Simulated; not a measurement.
A set of 12 reactions (group exchange), with CCSD(T)/CBS values in kJ/mol:

| reaction | ΔE |
| --- | --- |
| `CCC(N)CN` + `BCC(O)=S` → `CBCC(O)=S` + `CC(N)CN` | -58.9 |
| `B[SiH2]C=N` + `CC=N` → `BCC=N` + `N=C[SiH3]` | -23.5 |
| `N#[C][GaH][OH]` + `C[SeH]` → `N#CC[SeH]` + `[OH][GaH2]` | 72.5 |
| `C[CH]1[AlH][SiH2]1` + SiH₄ → `[SiH3][CH]1[AlH][SiH2]1` + CH₄ | -115.0 |
| `[F][SnH2][AsH2]` + `[SiH3][SiH2]S` → `[SiH3][SiH](S)[AsH2]` + `[F][SnH3]` | 23.9 |
| `[Cl][GeH]([Cl])[GeH3]` + `FC(F)(F)Br` → `F[C](F)(F)[GeH3]` + `[Cl][GeH]([Cl])[Br]` | -79.5 |
| `CC#C[SiH2]Cl` + CH₄ → `CC#C[SiH2]C` + HCl | 100.6 |
| `C=C([SiH3])SC` + `B[SiH2][SiH2]Cl` → `B[SiH2][SiH](C)Cl` + `C=C([SiH3])S` | -53.4 |
| `C[C](=O)[SnH3]` + `O=C[SiH](O)Cl` → `O=C[SiH](O)[SnH3]` + `CC(=O)Cl` | 82.1 |
| `[BH2][SnH2][CH2]F` + `CC(C)C` → `BCC(C)C` + `F[CH2][SnH3]` | -7.0 |
| `[NH2][Al]([F])[SH]` + `BCOC` → `BC[O][Al]([F])[SH]` + CH₃NH₂ | -35.9 |
| `[BH2][SnH2][CH2]F` + SiH₄ → `F[CH2][SnH2][SiH3]` + BH₃ | -34.3 |

Computed with an electronic-structure code on PBE0-D4/def2-TZVP structures; ΔE is electronic, products minus reactants. CCSD(T)/CBS is the MP2 limit (def2-TZVPP, def2-QZVPP) plus CCSD(T) − MP2 in def2-TZVPP, frozen cores. This one scheme is used for every species. DFT in def2-TZVPP. B3LYP here is the variant with VWN-RPA as its local correlation; programs differ in this. def2 core potentials past Kr. For As, Br, Ga, Ge, Se, Sn outer-core shells are correlated without core-valence functions, which leaves a few kJ/mol of doubt a bond. Scalar relativity is left out up to krypton. One conformer a species, not always the lowest. Close contacts that the SMILES don't draw, and that count in the energies: H···Al 1.90 Å in `[SiH3][CH]1[AlH][SiH2]1`; Cl···B 2.28 Å in `B[SiH2][SiH2]Cl`; Cl···B 2.25 Å in `B[SiH2][SiH](C)Cl`.

Task: Give the mean, mean absolute and largest difference (level minus CCSD(T)/CBS, kJ/mol) for: PBE-D4, PBE0-D4, B3LYP-D4, ωB97X-V, B2PLYP, r2SCAN, PBE0, HF/def2-TZVPP, MP2/def2-TZVPP, SCS-MP2/def2-TZVPP, CCSD/def2-TZVPP, MP2/def2-QZVPP, HF/CBS(def2), CCSD/CBS(def2). (Estimate.)

Result: the program gave:
```json
{"level": "PBE-D4", "mean": "-3.2", "mean absolute": "7.0", "largest": "-23.8"}
{"level": "PBE0-D4", "mean": "-3.3", "mean absolute": "5.5", "largest": "-15.9"}
{"level": "B3LYP-D4", "mean": "-1.1", "mean absolute": "4.0", "largest": "-10.4"}
{"level": "ωB97X-V", "mean": "-1.1", "mean absolute": "2.4", "largest": "-6.6"}
{"level": "B2PLYP", "mean": "0.0", "mean absolute": "2.7", "largest": "10.0"}
{"level": "r2SCAN", "mean": "-2.9", "mean absolute": "5.3", "largest": "-14.8"}
{"level": "PBE0", "mean": "-2.3", "mean absolute": "4.6", "largest": "-16.2"}
{"level": "HF/def2-TZVPP", "mean": "3.5", "mean absolute": "7.3", "largest": "29.0"}
{"level": "MP2/def2-TZVPP", "mean": "-1.5", "mean absolute": "2.3", "largest": "-6.3"}
{"level": "SCS-MP2/def2-TZVPP", "mean": "0.4", "mean absolute": "2.8", "largest": "7.8"}
{"level": "CCSD/def2-TZVPP", "mean": "0.5", "mean absolute": "2.5", "largest": "9.0"}
{"level": "MP2/def2-QZVPP", "mean": "-1.4", "mean absolute": "2.2", "largest": "-6.1"}
{"level": "HF/CBS(def2)", "mean": "3.5", "mean absolute": "7.5", "largest": "28.2"}
{"level": "CCSD/CBS(def2)", "mean": "0.6", "mean absolute": "1.2", "largest": "4.3"}
```

The largest T1 diagnostic in the set is 0.016, for `BCC(O)=S` (customary mark 0.02).

CCSD(T)/CBS is a level of theory with its own doubt, and the functionals carry their triple-zeta basis error, so these figures describe this set and don't rank the functionals.

Wall times of runs on species here (2 to 18 atoms): PBE-D4/def2-TZVPP single point (45 runs), 0.25 to 5.5 s each on 2 to 4 threads, plus one NVIDIA H100 GPU for one of the runs; B3LYP-D4/def2-TZVPP single point (45 runs), 0.25 to 10 s each on 2 to 4 threads, plus one NVIDIA H100 GPU for one of the runs; CCSD(T)/def2-QZVPP single point (6 runs), 0.95 to 17 s each on 2 threads, plus one NVIDIA H100 GPU for 2 of the runs; MP2/def2-QZVPP single point (39 runs), 3.6 to 40 s each on 2 to 4 threads, plus one NVIDIA H100 GPU for one of the runs; PBE0-D4/def2-TZVP relaxation (45 runs), 0.65 s to 2.3 min each on 2 to 4 threads, plus one NVIDIA H100 GPU for one of the runs; CCSD(T)/def2-TZVPP single point (45 runs), 0.25 s to 16 min each on 2 to 4 threads, plus one NVIDIA H100 GPU for one of the runs. They ran on various AMD EPYC, Arm Neoverse and Intel Xeon processors (where recorded). Some hosts and some GPUs were shared with other jobs. The program was a development build.
